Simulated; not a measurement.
Reactions of C3H9AlClFSi, SMILES `C[Si](C)(C)[Al]([F])[Cl]`.

Isolated molecules relaxed with PBE0-D4/def2-TZVP; ΔE leaves out vibrations. CBS: MP2 limit from def2 TZ/QZ plus the TZ coupled-cluster correction, frozen cores. This one scheme is used for every species, atoms too. DFT in def2-TZVPP. No spin–orbit coupling; open shells (•) take unrestricted orbitals. Spin–orbit coupling would lower the free atoms: a little for Al, C, Cl, F, Si. Bonds to Se are less sure, by a few kJ/mol each and by 10 to 20 or more in all where they break to atoms, as the def2 sets lack core-valence functions. Scalar relativity is left out up to krypton. One conformer a species, not always the lowest.

```csv
reaction,B97M-V (eV),B2PLYP (eV),CCSD(T)/CBS(def2) (eV)
`C[Si](C)(C)[Al]([F])[Cl]` + H₂S → `[F][Al]([SH])[Cl]` + trimethylsilane,-1.14,-1.13,-1.11
`C[Si](C)(C)[Al]([F])[Cl]` + H₂O → `[OH][Al]([F])[Cl]` + trimethylsilane,-1.37,-1.42,-1.31
`C[Si](C)(C)[Al]([F])[Cl]` + CH₃OH → `O[CH2][Al]([F])[Cl]` + trimethylsilane,0.21,0.20,0.25
`C[Si](C)(C)[Al]([F])[Cl]` + H–F → `C[Si](C)(C)[Al]([F])[F]` + HCl,-0.25,-0.28,-0.20
`C[Si](C)(C)[Al]([F])[Cl]` → Al• + 3 C• + Cl• + F• + 9 H• + Si•,62.91,61.83,62.70
`C[Si](C)(C)[Al]([F])[Cl]` + NH₃ → `[NH2][Al]([F])[Cl]` + trimethylsilane,-0.93,-0.99,-0.92
`C[Si](C)(C)[Al]([F])[Cl]` + H–F → `[F][Al]([F])[Cl]` + trimethylsilane,-1.83,-1.85,-1.75
`C[Si](C)(C)[Al]([F])[Cl]` + `C[SeH]` → `C[Se][Al]([F])[Cl]` + trimethylsilane,-1.12,-1.15,-1.16
`C[Si](C)(C)[Al]([F])[Cl]` + `C[Si](F)(F)CO` → `C[Si](C)(C)C[Si](C)(F)F` + `[OH][Al]([F])[Cl]`,-2.70,-2.66,-2.74
```

Largest T1 diagnostic: 0.018, for Al•.

Wall times of runs on species here (2 to 23 atoms): PBE0-D4/def2-TZVPP single point (18 runs), 0.15 to 6.5 s each on 2 to 6 threads, plus one NVIDIA H100 GPU for 3 of the runs; PBE0-D4/def2-TZVP vibrational analysis (17 runs), 0.8 s to 4.1 min each on 2 to 4 threads, plus one NVIDIA H100 GPU for 2 of the runs. They ran on various AMD EPYC and Arm Neoverse processors (where recorded). Some hosts and some GPUs were shared, and the program was a development build.
